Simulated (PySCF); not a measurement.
## [BiI3]2+: one run

[BiI3]2+ (singlet). PySCF 2.14.0, RKS wB97X, Bi def2-SVP with ECP60, I def2-SVP with ECP28; non-relativistic Hamiltonian with scalar-relativistic core potentials where named; density fitting; no spin-orbit coupling. Purpose: level wB97X.

```python
mol = gto.M(atom='''
Bi     0.00000     0.00000     1.15175
I      2.35733    -0.00000    -0.51767
I     -1.17866     2.04150    -0.51767
I     -1.17866    -2.04150    -0.51767''',
    basis={'Bi': 'def2-SVP', 'I': 'def2-SVP'},
    ecp={'Bi': 'def2-SVP', 'I': 'def2-SVP'},
    charge=2, spin=0)
mf = dft.RKS(mol, xc='WB97X')
mf.grids.atom_grid = (75, 302)
mf = mf.density_fit()  # fitting sets: Bi def2-universal-JKFIT, I def2-universal-JKFIT
mf.conv_tol = 1e-08; mf.max_cycle = 55
mf.kernel(dm0)  # dm0: converged density of the relaxed state
mf.nuc_grad_method().kernel()
```

Run from Python with OMP_NUM_THREADS=2; the lines above give its settings. Where DIIS fails, smearing, a level shift and second-order steps follow.
It took 9.8 s on 2 threads of Arm Neoverse V1, with other jobs on the host, from an already converged density.

Q: Where do the frontier levels lie, over both spins?

A: HOMO -18.72 eV, LUMO -14.84 eV. 

Q: What does the SCF print?

A: 
```
init E= -1107.12835434672
cycle= 1 E= -1107.13592333849  delta_E= -0.00757  |g|= 0.0272  |ddm|= 0.283
cycle= 2 E= -1107.13640501646  delta_E= -0.000482  |g|= 0.0112  |ddm|= 0.0863
cycle= 3 E= -1107.1364705409  delta_E= -6.55e-05  |g|= 0.0073  |ddm|= 0.0307
cycle= 4 E= -1107.13649724839  delta_E= -2.67e-05  |g|= 0.00107  |ddm|= 0.0184
...
cycle= 7 E= -1107.13649889933  delta_E= -7.64e-09  |g|= 0.000139  |ddm|= 0.000581
cycle= 8 E= -1107.13649890838  delta_E= -9.05e-09  |g|= 1.18e-05  |ddm|= 0.000292
Extra cycle  E= -1107.13649890865  delta_E= -2.71e-10  |g|= 9.73e-06  |ddm|= 5.63e-05
converged SCF energy = -1107.13649890865
```

Q: What are the Mulliken charges and spins?

A: 
```json
{"atom": "Bi1", "charge (e)": "0.828", "spin (e)": "0.000"}
{"atom": "I2", "charge (e)": "0.391", "spin (e)": "0.000"}
{"atom": "I3", "charge (e)": "0.391", "spin (e)": "0.000"}
{"atom": "I4", "charge (e)": "0.391", "spin (e)": "0.000"}
```

Q: What forces act on the atoms (eV/Å)?

A: 
```
Bi   0.00  0.00 -0.24
I   -0.52  0.00  0.07
I    0.26 -0.45  0.08
I    0.26  0.45  0.08
```
Forces carry noise of the integration grid, about 0.01 to 0.03 eV/Å.

The geometry was relaxed with r2SCAN (Bi def2-SVP with ECP60, I def2-SVP with ECP28).
